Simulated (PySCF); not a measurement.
B3LYP has the VWN-RPA correlation part, as in Gaussian. Delta-SCF ions had no search for a lower state. Excitations are Tamm–Dancoff values on a coarser integration grid. The basis has no diffuse functions, so Rydberg states are missing or too high.

CH₈N₂Si, SMILES `NC(N)[SiH3]` (charge 0, multiplicity 1)

The numbers are results of B3LYP-D3(BJ)/def2-TZVP (PySCF), not measurements.

The HOMO is -6.64 eV and the dipole moment is 2.01 D. The HOMO–LUMO gap comes out as 6.91 eV, the LUMO is 0.27 eV and the S1 excitation (TDA) is 5.87 eV. The S1 oscillator strength is 0.024, the brightest of the four lowest singlets (TDA) is 6.63 eV and the T1 excitation (TDA) is 5.59 eV. The S1–T1 gap (TDA) comes out as 0.28 eV and the vertical ionisation energy (Delta-SCF) is 8.99 eV. The total energy is -442.0088 Ha and the cost is roughly 80 core-seconds.

```xyz
12

N     -1.2412    -0.6787     0.6675
C     -0.2585     0.3089     0.2482
N     -0.5666     0.8963    -1.0666
Si     1.4306    -0.5648     0.1907
H     -1.3996    -1.3506    -0.0757
H     -2.1333    -0.2499     0.8890
H     -0.2216     1.0588     1.0515
H      0.1793     1.5039    -1.3882
H     -1.4139     1.4552    -1.0233
H      2.4278     0.2993    -0.4933
H      1.9010    -0.8464     1.5653
H      1.2961    -1.8319    -0.5652
```
Charge 0, spin multiplicity 1.
